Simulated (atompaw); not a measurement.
## How hard is this americium PAW (atompaw) potential?

```
Element                 : Am (Z = 95)
Generator               : atompaw 4.2.0.5
Type                    : PAW
Functional              : LDA (PW92)
Relativity              : scalar-relativistic
Frozen core             : [Xe] 4f14 5d10
Valence charge          : 17
Reference configuration : 5f7 6s2 6p6 6d0 7s0.5 7p0 (charge +1.5)
Partial waves           : 6s (bound); 7s (bound); 6p (bound); 7p (bound, empty); 6d (bound, empty); 6d channel at 0.45 Ry; 5f (bound); 5f channel at 0.95 Ry
Local potential         : troulliermartins scheme with l = 4 at -0.5 Ry, radius 2.70 bohr
Core correction         : smooth core density matched at 1.65 bohr
Augmentation charge     : sinc compensation charge, radius 3.00 bohr; PAW radius 3.00 bohr; waves and projectors: bloechl
```

The pseudo-atom Hamiltonian at the reference potential is diagonalised in spherical Bessel functions j_l(qr) that vanish at 20 bohr, with q² up to the cutoff. All-electron valence levels (Ry): 6s -4.4878, 7s -0.8925, 6p -2.4247, 7p -0.5520, 6d -0.7447, 5f -0.9240.

Problem. How do the lowest levels (Ry) of each channel move with the cutoff, and are there ghosts?

Solution.

| cutoff (Ry) | s #1 | s #2 | s #3 | p #1 | p #2 | d #1 | d #2 | f #1 | f #2 | Σ f·Δε (mRy) |
| --- | --- | --- | --- | --- | --- | --- | --- | --- | --- | --- |
| 8 | -4.4373 | -0.8869 | -0.3228 | -2.2365 | -0.5342 | -0.6865 | -0.2433 | -0.5066 | -0.1623 | 4154.1 |
| 12 | -4.4827 | -0.8916 | -0.3245 | -2.3988 | -0.5493 | -0.7305 | -0.2516 | -0.7596 | -0.1721 | 1316.0 |
| 18 | -4.4842 | -0.8920 | -0.3249 | -2.4236 | -0.5518 | -0.7441 | -0.2540 | -0.8812 | -0.1765 | 313.6 |
| 30 | -4.4875 | -0.8925 | -0.3249 | -2.4244 | -0.5520 | -0.7446 | -0.2541 | -0.9227 | -0.1796 | 11.2 |
| 40 | -4.4878 | -0.8925 | -0.3250 | -2.4246 | -0.5520 | -0.7447 | -0.2541 | -0.9239 | -0.1799 | 0.3 |
| 50 | -4.4878 | -0.8925 | -0.3250 | -2.4247 | -0.5520 | -0.7447 | -0.2541 | -0.9240 | -0.1800 | 0.1 |
| 400 | -4.4878 | -0.8925 | -0.3250 | -2.4247 | -0.5520 | -0.7447 | -0.2541 | -0.9240 | -0.1800 | 0.0 |

Result: no extra level below or beside the all-electron valence levels (s, p, d, f tested); 10 mRy is reached at 35 Ry and 1 mRy at 40 Ry.

Cost: the atompaw run behind this needed 9.4 s of wall time on one thread (processor not recorded).
